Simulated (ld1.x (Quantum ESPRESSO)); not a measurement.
Pb: PAW pseudisation with PW91, fully relativistic reference atom.

Pb (Z = 82), PAW, made with ld1.x (Quantum ESPRESSO) 7.5 (PW91, fully relativistic). Core [Kr] 4d10 4f14 5s2, reference 5p6 5d10 6s2 6p0 (charge +2). Waves: 6s (bound): rcut 1.30, rcutus 1.75 bohr; 6s channel at 0.5 Ry: rcut 1.30, rcutus 1.75 bohr; 5p (bound): rcut 1.25, rcutus 1.40 bohr; 6p (bound, empty): rcut 1.25, rcutus 1.40 bohr; 5d (bound): rcut 1.00, rcutus 1.40 bohr; 5d channel at -2.4 Ry: rcut 1.00, rcutus 1.40 bohr. Local part: all-electron potential smoothed inside 1.70 bohr (lloc = -1). Core correction: Bessel-smoothed model core inside 1.20 bohr. Augmentation charge: BESSEL, radius 0.90 bohr.

Open shells are filled in proportion to 2j + 1 (rel_dist='average').

Is a potential produced?

No. ld1.x (Quantum ESPRESSO) 7.5 stopped with "new_paw_hamiltonian: negative rho": the spherical valence density built from the smooth waves and the augmentation charge turned negative at some radius.

The calculation behind this lasted 0.27 s of wall time on one thread (processor not recorded).
